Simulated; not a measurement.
The chlorine ion Cl2+, 15 electrons, occupied as [Ne] 3s2 3p3. All-electron calculation, non-relativistic Kohn-Sham, BLYP, spin-polarised, spherical densities, point nucleus; open shells are filled with parallel spins first. Program: a radial shooting solver on a logarithmic mesh with Libxc functionals.

Normalised radial functions P(r) = r R(r), r in bohr:

```
   r/bohr * 3p down (the largest magnitude, 0.821, reaches the edge; | marks zero)
 0.007726                             *
 0.009822                             *
  0.01249                             *
  0.01587                             *
  0.02002                             |*
  0.02545                             |*
  0.03235                             |*
  0.04113                             | *
  0.05228                             |  *
  0.06646                             |   *
  0.08449                             |     *
   0.1074                             |       *
   0.1365                             |         *
   0.1736                             |           *
   0.2207                             |            *
   0.2805                             |            *
   0.3566                             |         *
   0.4533                             |    *
   0.5763                          *  |
   0.7326                *            |
   0.9239        *                    |
    1.175  *                          |
    1.493  *                          |
    1.898      *                      |
    2.413             *               |
    3.068                    *        |
      3.9                         *   |
    4.957                            *|
```

3p down (empty): eigenvalue -29.410 eV, 1 radial node at r = 0.525 bohr, <r> = 1.63 bohr, 90 % of the charge inside 2.52 bohr.

Time and hardware: the calculation behind this took 0.13 s (wall time) on one thread (processor not recorded).
